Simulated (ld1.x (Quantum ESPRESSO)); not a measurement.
# Configuration tests for polonium (TM)

- Element: polonium
- Generator: ld1.x (Quantum ESPRESSO) 7.5
- Type: norm-conserving Troullier–Martins (Kleinman–Bylander form)
- Functional: PBE
- Relativity: scalar-relativistic
- Frozen core: [Xe] 4f14 5d10
- Valence charge: 6
- Reference configuration: 6s1 6p5
- Partial waves: 6p (bound): rc 1.95 bohr; 6s (bound): rc 1.40 bohr
- Local potential: the s channel
- Core correction: Bessel-smoothed model core, default radius (core density twice the valence density)

Energies are relative to the spin-unpolarised reference configuration 6s1 6p5; without spin polarisation the order of configurations can differ from experiment.

```tsv
valence configuration	charge	ΔE all-electron (eV)	error AE − PS (meV)
6s2 6p4	0	-11.456	-31
6s2 6p3	+1	-2.247	-32
6s2 6p2	+2	14.748	-53
6s2 6p3.5	+0.5	-7.770	-31
6s2 6p1	+3	40.257	-130
```

(1) What are ΔE and the potential's error for 6s1 6p4?

(2) What are ΔE and the potential's error for 6s2 6p0?

Results:

(1) ΔE = 9.908 eV all-electron; the error (AE − PS) is -8.8 meV.

(2) ΔE = 74.855 eV all-electron; the error (AE − PS) is -316 meV.

Run time: the calculation behind this needed 2.7 s of wall time on one thread (processor not recorded).
